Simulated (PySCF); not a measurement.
Screening by computed properties: pick the candidate that meets the target.

All species are isolated and taken at one optimised geometry (atoms past krypton carry core potentials, spin–orbit coupling is left out). Electronic properties by PySCF.

The conformers computed, where there is a choice (atom-mapped SMILES and torsion angles):
- `[Cl:1][SiH2:2][CH2:3][GeH2:4][CH2:5][GeH3:6]`: Cl1–Si2–C3–Ge4 -41°, Si2–C3–Ge4–C5 -41°, C3–Ge4–C5–Ge6 -65°

Question: Wanted: static isotropic polarisability below 100 au (PBE0/def2-SVPD) and HOMO energy below -6.9 eV (PBE0/def2-SVPD), at PBE0-D3(BJ)/def2-SVP geometries. Which candidate meets both?
A. `Cl[SiH2][CH2][GeH2][CH2][GeH3]`
B. `[NH]=[Ta]([Cl])([Cl])[Cl]`
C. `[H][Ga]([H])([H])<-[Te](C)C`
D. `Fc1cc[nH]c1`
E. `C[N]=[Nb]([NH2])([NH2])[NH2]`

Answer: B. Computed values:
| species | static isotropic polarisability | HOMO energy |
| --- | --- | --- |
| Fc1cc[nH]c1 | 52.2 au | -6.31 eV |
| [NH]=[Ta]([Cl])([Cl])[Cl] | 89.0 au | -8.78 eV |
| C[N]=[Nb]([NH2])([NH2])[NH2] | 95.2 au | -6.65 eV |
| [H][Ga]([H])([H])<-[Te](C)C | 104.8 au | -7.07 eV |
| Cl[SiH2][CH2][GeH2][CH2][GeH3] | 125.1 au | -8.43 eV |

Run times: 5 timed runs behind this (TDDFT PBE0/def2-SVPD; inputs of 6 to 17 atoms) took 18 s to 7.2 min of wall time each (median 77 s), on one thread of various AMD EPYC, Arm Neoverse and Intel Xeon processors (where recorded). Some hosts were shared with other jobs.
